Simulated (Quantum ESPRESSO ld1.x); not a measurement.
Values are calculated unless marked as measured or tabulated.
Species: Pu IV. Configuration: [Rn] 5f5 (the NIST ground configuration). Code: ld1.x of Quantum ESPRESSO 7.5. Model: scalar-relativistic Kohn-Sham, PBEsol, spin-unpolarised, spherical densities, point nucleus.

Radial electron density D(r) = 4 pi r^2 rho(r):

```
   r/bohr * D(r) (the largest magnitude, 185, reaches the edge; | marks zero)
 0.000829 |     *
0.0009574 |      *
 0.001115 |        *
 0.001287 |         *
 0.001487 |           *
 0.001717 |             *
 0.001999 |                *
 0.002308 |                  *
 0.002666 |                     *
 0.003103 |                         *
 0.003584 |                            *
 0.004139 |                               *
 0.004818 |                                  *
 0.005565 |                                    *
 0.006427 |                                      *
 0.007422 |                                       *
 0.008641 |                                        *
 0.009979 |                                       *
  0.01152 |                                     *
  0.01342 |                                    *
  0.01549 |                                   *
  0.01789 |                                   *
  0.02083 |                                     *
  0.02406 |                                        *
  0.02778 |                                             *
  0.03209 |                                                  *
  0.03735 |                                                      *
  0.04314 |                                                      *
  0.04982 |                                                   *
    0.058 |                                               *
  0.06698 |                                           *
  0.07736 |                                           *
  0.09006 |                                               *
    0.104 |                                                   *
   0.1201 |                                                    *
   0.1387 |                                               *
   0.1615 |                                       *
   0.1865 |                                 *
   0.2154 |                                *
   0.2508 |                                    *
   0.2896 |                                      *
   0.3344 |                                  *
   0.3893 |                         *
   0.4496 |                 *
   0.5193 |             *
   0.5997 |            *
   0.6982 |           *
   0.8063 |         *
   0.9312 |       *
    1.084 |     *
    1.252 |   *
    1.446 |  *
    1.683 |  *
    1.944 | *
    2.245 |*
    2.593 *
    3.018 *
    3.486 *
    4.026 *
    4.687 *
    5.412 *
```

D(r) has 4 maxima, at r = 0.00817, 0.0411, 0.115, 0.283 bohr, and minima at 0.0167, 0.0726, 0.202 bohr, inside which lie 1.83, 10.83, 30.14 electrons.

Time and hardware: the calculation behind this took 0.96 s of wall time on one thread of Intel Xeon at 2.6 GHz. The host was shared with other jobs, which can slow a run.
